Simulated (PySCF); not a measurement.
A series of related molecules.

All values: B3LYP/def2-SVPD (PySCF) at PBE0-D3(BJ)/def2-SVP geometries, gas phase, one conformer each. Core orbitals are frozen in the response; Δα² is half the sum of the squared differences of the principal polarisabilities.

Task: Rank by HOMO energy, lowest first.
A. `C[N+](C)(C)[AlH2-][c]1cccs1`
B. `C[N+](C)(C)[AlH2-][CH2]F`
C. `[N]([AlH2-][N+](C)(C)C)=C`
D. `Cl[C](Cl)([AlH2-][N+](C)(C)C)Cl`
E. `C[N+](C)(C)[AlH2-][CH2]C(F)(F)F`
F. `C[N](C)[AlH2-][N+](C)(C)C`

Result: E (-7.42 eV), D (-7.20 eV), B (-6.73 eV), A (-6.11 eV), C (-5.60 eV), F (-5.26 eV).

Task: Rank by dipole moment, lowest first.
A. `C[N+](C)(C)[AlH2-][C](Cl)(Cl)Cl`
B. `[CH3:1][N:2]([CH3:3])[AlH2-:4][N+:5]([CH3:6])([CH3:7])[CH3:8]` with C1–N2–Al4–N5 -93°
C. `[CH3:1][N+:2]([CH3:3])([CH3:4])[AlH2-:5][CH2:6][C:7]([F:8])([F:9])[F:10]` with N2–Al5–C6–C7 -154°
D. `[CH3:1][N+:2]([CH3:3])([CH3:4])[AlH2-:5][c:6]1[cH:7][cH:8][cH:9][s:10]1` with N2–Al5–C6–C7 1°
E. `[CH2:1]=[N:2][AlH2-:3][N+:4]([CH3:5])([CH3:6])[CH3:7]` with C1–N2–Al3–N4 177°
F. `[CH3:1][N+:2]([CH3:3])([CH3:4])[AlH2-:5][CH2:6][F:7]` with N2–Al5–C6–F7 -178°

Result: E (3.89 D), B (4.65 D), D (5.64 D), A (6.44 D), F (6.95 D), C (7.67 D).

Task: Rank by HOMO–LUMO gap, highest first.
A. `C[N+](C)(C)[AlH2-][c]1cccs1`
B. `C[N+](C)(C)[AlH2-][CH2]C(F)(F)F`
C. `C[N](C)[AlH2-][N+](C)(C)C`
D. `C[N+](C)(C)[AlH2-][C](Cl)(Cl)Cl`

Result: B (7.16 eV), D (6.39 eV), A (5.77 eV), C (5.25 eV).

All values together:

| SMILES | formula | μ (D) | HOMO (eV) | LUMO (eV) | α (Å³) | Δα (Å³) | electrons | α per electron (Å³) | ΔSCF removal energy (eV) |
| --- | --- | --- | --- | --- | --- | --- | --- | --- | --- |
| C[N+](C)(C)[AlH2-][c]1cccs1 | C7H14AlNS | 5.64 | -6.11 | -0.33 | 20.67 | 7.98 | 92 | 0.225 | 7.95 |
| C=[N][AlH2-][N+](C)(C)C | C4H13AlN2 | 3.89 | -5.60 | -0.38 | 14.61 | 4.30 | 64 | 0.228 | 7.86 |
| C[N+](C)(C)[AlH2-][C](Cl)(Cl)Cl | C4H11AlCl3N | 6.44 | -7.20 | -0.81 | 19.20 | 2.23 | 106 | 0.181 | 9.14 |
| C[N+](C)(C)[AlH2-][CH2]C(F)(F)F | C5H13AlF3N | 7.67 | -7.42 | -0.27 | 15.15 | 2.44 | 90 | 0.168 | 9.69 |
| C[N](C)[AlH2-][N+](C)(C)C | C5H17AlN2 | 4.65 | -5.26 | -0.02 | 16.50 | 2.36 | 74 | 0.223 | 7.33 |
| C[N+](C)(C)[AlH2-][CH2]F | C4H13AlFN | 6.95 | -6.73 | -0.24 | 13.35 | 1.39 | 66 | 0.202 | 9.05 |

Conformers: `[CH3:1][N+:2]([CH3:3])([CH3:4])[AlH2-:5][c:6]1[cH:7][cH:8][cH:9][s:10]1` with N2–Al5–C6–C7 1°; `[CH2:1]=[N:2][AlH2-:3][N+:4]([CH3:5])([CH3:6])[CH3:7]` with C1–N2–Al3–N4 177°; `[CH3:1][N+:2]([CH3:3])([CH3:4])[AlH2-:5][CH2:6][C:7]([F:8])([F:9])[F:10]` with N2–Al5–C6–C7 -154°; `[CH3:1][N:2]([CH3:3])[AlH2-:4][N+:5]([CH3:6])([CH3:7])[CH3:8]` with C1–N2–Al4–N5 -93°; `[CH3:1][N+:2]([CH3:3])([CH3:4])[AlH2-:5][CH2:6][F:7]` with N2–Al5–C6–F7 -178°.

Task: By how much does the ΔSCF value exceed −ε(HOMO) over the species that have both?

Result: By 1.85 to 2.32 eV, 2.12 eV on average, over 6 species.

Cost: 6 timed runs behind this (TDDFT B3LYP/def2-SVPD; inputs of 20 to 25 atoms) took 2.8 to 9.8 min of wall time each (median 5.2 min), on one thread of various Arm Neoverse processors. The hosts were shared with other jobs, which can slow a run.
